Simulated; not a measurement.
# Molecular dynamics of CH₂AlNO

Input file:

```yaml
crystal:
  periodic: [false, false, false]
  atoms:
    - { symbol: "N", position_ang: [1.121443, -0.898106, -1.103697] }
    - { symbol: C, position_ang: [0.376368, -0.321778, -0.276782] }
    - { symbol: O, position_ang: [0.28844, -0.530272, 1.110317] }
    - { symbol: Al, position_ang: [-0.927715, 0.791049, 0.689916] }
    - { symbol: H, position_ang: [1.053631, -0.620731, -2.079555] }
    - { symbol: H, position_ang: [-1.912166, 1.579838, 1.659801] }
basis:
  gaussian: { orbitals: "6-31G" }
hamiltonian:
  xc: r2scanh
md:
  timestep: 0.5
  n_steps: 150
  ensemble: nve
  temperature: 400.0
  initial_velocities: maxwell_boltzmann
  seed: 170833
scf:
  lower_state_search: "off"
```

Command:

```bash
$ dft run input.yaml --threads 1 --pin off --max-ram 2048MiB --backend cpu --events-out ev --progress --plain --runs-dir out
```

It starts from a relaxed structure.

Output, in part (one step line in 2, the closing report, with atoms numbered from 0):

```
md step     0: t =     0.00 fs  T =   400.0 K  F+E_penalty+E_count = -11195.90518725 eV  E_kin = 0.206816 eV  conserved = -11195.69837125 eV  (14 SCF iters)
md step     2: t =     1.00 fs  T =   352.4 K  F+E_penalty+E_count = -11195.88002147 eV  E_kin = 0.182222 eV  conserved = -11195.69779898 eV  (20 SCF iters)
md step     4: t =     2.00 fs  T =   279.8 K  F+E_penalty+E_count = -11195.84143097 eV  E_kin = 0.144668 eV  conserved = -11195.69676294 eV  (21 SCF iters)
md step     6: t =     3.00 fs  T =   283.1 K  F+E_penalty+E_count = -11195.84368162 eV  E_kin = 0.146387 eV  conserved = -11195.69729488 eV  (21 SCF iters)
md step     8: t =     4.00 fs  T =   314.2 K  F+E_penalty+E_count = -11195.86059525 eV  E_kin = 0.162479 eV  conserved = -11195.69811627 eV  (21 SCF iters)
md step    10: t =     5.00 fs  T =   286.4 K  F+E_penalty+E_count = -11195.84585613 eV  E_kin = 0.148074 eV  conserved = -11195.69778260 eV  (21 SCF iters)
md step    12: t =     6.00 fs  T =   224.9 K  F+E_penalty+E_count = -11195.81340203 eV  E_kin = 0.116305 eV  conserved = -11195.69709700 eV  (21 SCF iters)
md step    14: t =     7.00 fs  T =   203.0 K  F+E_penalty+E_count = -11195.80185129 eV  E_kin = 0.104959 eV  conserved = -11195.69689264 eV  (15 SCF iters)
md step    16: t =     8.00 fs  T =   243.6 K  F+E_penalty+E_count = -11195.82329903 eV  E_kin = 0.125942 eV  conserved = -11195.69735693 eV  (21 SCF iters)
md step    18: t =     9.00 fs  T =   293.4 K  F+E_penalty+E_count = -11195.84985649 eV  E_kin = 0.151718 eV  conserved = -11195.69813812 eV  (21 SCF iters)
md step    20: t =    10.00 fs  T =   271.8 K  F+E_penalty+E_count = -11195.83871964 eV  E_kin = 0.140533 eV  conserved = -11195.69818655 eV  (22 SCF iters)
md step    22: t =    11.00 fs  T =   185.9 K  F+E_penalty+E_count = -11195.79316833 eV  E_kin = 0.096122 eV  conserved = -11195.69704594 eV  (22 SCF iters)
md step    24: t =    12.00 fs  T =   152.6 K  F+E_penalty+E_count = -11195.77569093 eV  E_kin = 0.078880 eV  conserved = -11195.69681078 eV  (15 SCF iters)
md step    26: t =    13.00 fs  T =   195.0 K  F+E_penalty+E_count = -11195.79872455 eV  E_kin = 0.100818 eV  conserved = -11195.69790666 eV  (21 SCF iters)
md step    28: t =    14.00 fs  T =   205.9 K  F+E_penalty+E_count = -11195.80452725 eV  E_kin = 0.106453 eV  conserved = -11195.69807455 eV  (21 SCF iters)
md step    30: t =    15.00 fs  T =   157.2 K  F+E_penalty+E_count = -11195.77860926 eV  E_kin = 0.081254 eV  conserved = -11195.69735487 eV  (21 SCF iters)
md step    32: t =    16.00 fs  T =   120.1 K  F+E_penalty+E_count = -11195.75898693 eV  E_kin = 0.062082 eV  conserved = -11195.69690456 eV  (16 SCF iters)
md step    34: t =    17.00 fs  T =   144.7 K  F+E_penalty+E_count = -11195.77201942 eV  E_kin = 0.074838 eV  conserved = -11195.69718183 eV  (21 SCF iters)
md step    36: t =    18.00 fs  T =   199.3 K  F+E_penalty+E_count = -11195.80103006 eV  E_kin = 0.103060 eV  conserved = -11195.69797032 eV  (21 SCF iters)
md step    38: t =    19.00 fs  T =   199.4 K  F+E_penalty+E_count = -11195.80138776 eV  E_kin = 0.103076 eV  conserved = -11195.69831149 eV  (21 SCF iters)
md step    40: t =    20.00 fs  T =   119.9 K  F+E_penalty+E_count = -11195.75927926 eV  E_kin = 0.061968 eV  conserved = -11195.69731151 eV  (22 SCF iters)
md step    42: t =    21.00 fs  T =    66.9 K  F+E_penalty+E_count = -11195.73123916 eV  E_kin = 0.034606 eV  conserved = -11195.69663323 eV  (16 SCF iters)
md step    44: t =    22.00 fs  T =   105.7 K  F+E_penalty+E_count = -11195.75228476 eV  E_kin = 0.054636 eV  conserved = -11195.69764829 eV  (22 SCF iters)
md step    46: t =    23.00 fs  T =   139.7 K  F+E_penalty+E_count = -11195.77038208 eV  E_kin = 0.072221 eV  conserved = -11195.69816106 eV  (21 SCF iters)
md step    48: t =    24.00 fs  T =   107.6 K  F+E_penalty+E_count = -11195.75316970 eV  E_kin = 0.055622 eV  conserved = -11195.69754727 eV  (21 SCF iters)
md step    50: t =    25.00 fs  T =    66.5 K  F+E_penalty+E_count = -11195.73135535 eV  E_kin = 0.034394 eV  conserved = -11195.69696139 eV  (16 SCF iters)
md step    52: t =    26.00 fs  T =    80.9 K  F+E_penalty+E_count = -11195.73888614 eV  E_kin = 0.041838 eV  conserved = -11195.69704772 eV  (16 SCF iters)
md step    54: t =    27.00 fs  T =   140.6 K  F+E_penalty+E_count = -11195.77047071 eV  E_kin = 0.072703 eV  conserved = -11195.69776726 eV  (22 SCF iters)
md step    56: t =    28.00 fs  T =   166.6 K  F+E_penalty+E_count = -11195.78450570 eV  E_kin = 0.086147 eV  conserved = -11195.69835878 eV  (21 SCF iters)
md step    58: t =    29.00 fs  T =   105.9 K  F+E_penalty+E_count = -11195.75237561 eV  E_kin = 0.054729 eV  conserved = -11195.69764692 eV  (22 SCF iters)
md step    60: t =    30.00 fs  T =    40.2 K  F+E_penalty+E_count = -11195.71739174 eV  E_kin = 0.020805 eV  conserved = -11195.69658669 eV  (16 SCF iters)
md step    62: t =    31.00 fs  T =    72.3 K  F+E_penalty+E_count = -11195.73468487 eV  E_kin = 0.037356 eV  conserved = -11195.69732844 eV  (16 SCF iters)
md step    64: t =    32.00 fs  T =   133.1 K  F+E_penalty+E_count = -11195.76699184 eV  E_kin = 0.068813 eV  conserved = -11195.69817872 eV  (21 SCF iters)
md step    66: t =    33.00 fs  T =   129.8 K  F+E_penalty+E_count = -11195.76489332 eV  E_kin = 0.067134 eV  conserved = -11195.69775942 eV  (21 SCF iters)
md step    68: t =    34.00 fs  T =    95.0 K  F+E_penalty+E_count = -11195.74621599 eV  E_kin = 0.049123 eV  conserved = -11195.69709332 eV  (22 SCF iters)
md step    70: t =    35.00 fs  T =    99.6 K  F+E_penalty+E_count = -11195.74848564 eV  E_kin = 0.051493 eV  conserved = -11195.69699260 eV  (16 SCF iters)
md step    72: t =    36.00 fs  T =   155.2 K  F+E_penalty+E_count = -11195.77775057 eV  E_kin = 0.080222 eV  conserved = -11195.69752846 eV  (21 SCF iters)
md step    74: t =    37.00 fs  T =   201.6 K  F+E_penalty+E_count = -11195.80244374 eV  E_kin = 0.104258 eV  conserved = -11195.69818603 eV  (22 SCF iters)
md step    76: t =    38.00 fs  T =   174.3 K  F+E_penalty+E_count = -11195.78799462 eV  E_kin = 0.090095 eV  conserved = -11195.69789981 eV  (22 SCF iters)
md step    78: t =    39.00 fs  T =   113.4 K  F+E_penalty+E_count = -11195.75542034 eV  E_kin = 0.058651 eV  conserved = -11195.69676918 eV  (22 SCF iters)
md step    80: t =    40.00 fs  T =   131.8 K  F+E_penalty+E_count = -11195.76512504 eV  E_kin = 0.068168 eV  conserved = -11195.69695729 eV  (16 SCF iters)
md step    82: t =    41.00 fs  T =   212.2 K  F+E_penalty+E_count = -11195.80776525 eV  E_kin = 0.109738 eV  conserved = -11195.69802728 eV  (22 SCF iters)
md step    84: t =    42.00 fs  T =   245.5 K  F+E_penalty+E_count = -11195.82495605 eV  E_kin = 0.126940 eV  conserved = -11195.69801634 eV  (22 SCF iters)
md step    86: t =    43.00 fs  T =   221.7 K  F+E_penalty+E_count = -11195.81194255 eV  E_kin = 0.114606 eV  conserved = -11195.69733693 eV  (21 SCF iters)
md step    88: t =    44.00 fs  T =   210.4 K  F+E_penalty+E_count = -11195.80575408 eV  E_kin = 0.108779 eV  conserved = -11195.69697551 eV  (15 SCF iters)
md step    90: t =    45.00 fs  T =   252.5 K  F+E_penalty+E_count = -11195.82782554 eV  E_kin = 0.130554 eV  conserved = -11195.69727153 eV  (21 SCF iters)
md step    92: t =    46.00 fs  T =   313.8 K  F+E_penalty+E_count = -11195.86026838 eV  E_kin = 0.162261 eV  conserved = -11195.69800778 eV  (21 SCF iters)
md step    94: t =    47.00 fs  T =   316.6 K  F+E_penalty+E_count = -11195.86192607 eV  E_kin = 0.163691 eV  conserved = -11195.69823529 eV  (21 SCF iters)
md step    96: t =    48.00 fs  T =   248.9 K  F+E_penalty+E_count = -11195.82584538 eV  E_kin = 0.128674 eV  conserved = -11195.69717168 eV  (21 SCF iters)
md step    98: t =    49.00 fs  T =   221.9 K  F+E_penalty+E_count = -11195.81136724 eV  E_kin = 0.114716 eV  conserved = -11195.69665114 eV  (15 SCF iters)
md step   100: t =    50.00 fs  T =   284.7 K  F+E_penalty+E_count = -11195.84497956 eV  E_kin = 0.147200 eV  conserved = -11195.69777940 eV  (21 SCF iters)
md step   102: t =    51.00 fs  T =   328.6 K  F+E_penalty+E_count = -11195.86812268 eV  E_kin = 0.169897 eV  conserved = -11195.69822536 eV  (21 SCF iters)
md step   104: t =    52.00 fs  T =   297.6 K  F+E_penalty+E_count = -11195.85141744 eV  E_kin = 0.153847 eV  conserved = -11195.69757076 eV  (21 SCF iters)
md step   106: t =    53.00 fs  T =   253.6 K  F+E_penalty+E_count = -11195.82812400 eV  E_kin = 0.131116 eV  conserved = -11195.69700821 eV  (21 SCF iters)
md step   108: t =    54.00 fs  T =   259.1 K  F+E_penalty+E_count = -11195.83108139 eV  E_kin = 0.133966 eV  conserved = -11195.69711528 eV  (21 SCF iters)
md step   110: t =    55.00 fs  T =   302.2 K  F+E_penalty+E_count = -11195.85403073 eV  E_kin = 0.156248 eV  conserved = -11195.69778284 eV  (21 SCF iters)
md step   112: t =    56.00 fs  T =   310.7 K  F+E_penalty+E_count = -11195.85887298 eV  E_kin = 0.160642 eV  conserved = -11195.69823094 eV  (21 SCF iters)
md step   114: t =    57.00 fs  T =   246.9 K  F+E_penalty+E_count = -11195.82510949 eV  E_kin = 0.127642 eV  conserved = -11195.69746727 eV  (22 SCF iters)
md step   116: t =    58.00 fs  T =   196.2 K  F+E_penalty+E_count = -11195.79804417 eV  E_kin = 0.101441 eV  conserved = -11195.69660346 eV  (15 SCF iters)
md step   118: t =    59.00 fs  T =   241.6 K  F+E_penalty+E_count = -11195.82234724 eV  E_kin = 0.124912 eV  conserved = -11195.69743477 eV  (22 SCF iters)
md step   120: t =    60.00 fs  T =   303.3 K  F+E_penalty+E_count = -11195.85505744 eV  E_kin = 0.156826 eV  conserved = -11195.69823113 eV  (22 SCF iters)
md step   122: t =    61.00 fs  T =   292.4 K  F+E_penalty+E_count = -11195.84902636 eV  E_kin = 0.151202 eV  conserved = -11195.69782471 eV  (22 SCF iters)
md step   124: t =    62.00 fs  T =   241.6 K  F+E_penalty+E_count = -11195.82206213 eV  E_kin = 0.124897 eV  conserved = -11195.69716509 eV  (22 SCF iters)
md step   126: t =    63.00 fs  T =   221.9 K  F+E_penalty+E_count = -11195.81172667 eV  E_kin = 0.114717 eV  conserved = -11195.69700968 eV  (15 SCF iters)
md step   128: t =    64.00 fs  T =   251.2 K  F+E_penalty+E_count = -11195.82734361 eV  E_kin = 0.129865 eV  conserved = -11195.69747909 eV  (21 SCF iters)
md step   130: t =    65.00 fs  T =   276.8 K  F+E_penalty+E_count = -11195.84126827 eV  E_kin = 0.143142 eV  conserved = -11195.69812653 eV  (22 SCF iters)
md step   132: t =    66.00 fs  T =   235.4 K  F+E_penalty+E_count = -11195.81959545 eV  E_kin = 0.121707 eV  conserved = -11195.69788872 eV  (22 SCF iters)
md step   134: t =    67.00 fs  T =   162.2 K  F+E_penalty+E_count = -11195.78063978 eV  E_kin = 0.083840 eV  conserved = -11195.69679999 eV  (22 SCF iters)
md step   136: t =    68.00 fs  T =   164.4 K  F+E_penalty+E_count = -11195.78204407 eV  E_kin = 0.085021 eV  conserved = -11195.69702318 eV  (15 SCF iters)
md step   138: t =    69.00 fs  T =   220.7 K  F+E_penalty+E_count = -11195.81222183 eV  E_kin = 0.114107 eV  conserved = -11195.69811459 eV  (22 SCF iters)
md step   140: t =    70.00 fs  T =   219.6 K  F+E_penalty+E_count = -11195.81160978 eV  E_kin = 0.113542 eV  conserved = -11195.69806796 eV  (22 SCF iters)
md step   142: t =    71.00 fs  T =   154.6 K  F+E_penalty+E_count = -11195.77725998 eV  E_kin = 0.079930 eV  conserved = -11195.69732986 eV  (22 SCF iters)
md step   144: t =    72.00 fs  T =   101.8 K  F+E_penalty+E_count = -11195.74954321 eV  E_kin = 0.052624 eV  conserved = -11195.69691872 eV  (16 SCF iters)
md step   146: t =    73.00 fs  T =   108.0 K  F+E_penalty+E_count = -11195.75300778 eV  E_kin = 0.055841 eV  conserved = -11195.69716666 eV  (15 SCF iters)
md step   148: t =    74.00 fs  T =   145.1 K  F+E_penalty+E_count = -11195.77288921 eV  E_kin = 0.075037 eV  conserved = -11195.69785257 eV  (22 SCF iters)
md step   150: t =    75.00 fs  T =   140.6 K  F+E_penalty+E_count = -11195.77081899 eV  E_kin = 0.072709 eV  conserved = -11195.69811034 eV  (21 SCF iters)
Total energy: -11195.77083021 eV, -411.4369892442 hartree
Atom 0 at     1.120468    -0.957641    -1.089857 Å, force    -0.688182     0.663460     0.914200 eV/Å
Atom 1 at     0.401781    -0.234286    -0.333374 Å, force     0.357477    -1.100220    -0.094015 eV/Å
Atom 2 at     0.274504    -0.504651     1.085396 Å, force     0.378695    -0.091247     0.115948 eV/Å
Atom 3 at    -0.919146     0.780016     0.729883 Å, force    -0.694569     0.403682    -0.266148 eV/Å
Atom 4 at     1.061419    -0.808697    -2.084469 Å, force     0.098148     0.281772    -0.491258 eV/Å
Atom 5 at    -2.217387     1.441236     1.472476 Å, force     0.548432    -0.157446    -0.178727 eV/Å
Dipole moment:    -0.643128     0.737041    -0.199197 e Å
```

The run went to its last step. The conserved energy stayed within 0.3 meV per atom of its start (net change 0.044 meV per atom), so the integration is sound. The temperature averaged 0.57 of the 400 K drawn at the start: a run that starts near a minimum puts about half its kinetic energy into the potential. A run of 0.075 ps of so small a system gives no equilibrium averages. Limits of this set-up: no polarisation functions.

The same pairs are bonded in the first frame and the last. Pairs count as bonded within 1.25 times the sum of covalent radii (0.12 Å more for H–H).

Last frame:

```xyz
6
Properties=species:S:1:pos:R:3
N 1.121 -0.958 -1.090
C 0.402 -0.234 -0.333
O 0.275 -0.505 1.085
Al -0.919 0.780 0.730
H 1.061 -0.809 -2.084
H -2.217 1.441 1.472
```

Run time: 3.1 min on 1 thread of Intel(R) Xeon(R) 6975P-C (Granite Rapids), with other jobs on the host, peak memory 0.11 GiB.
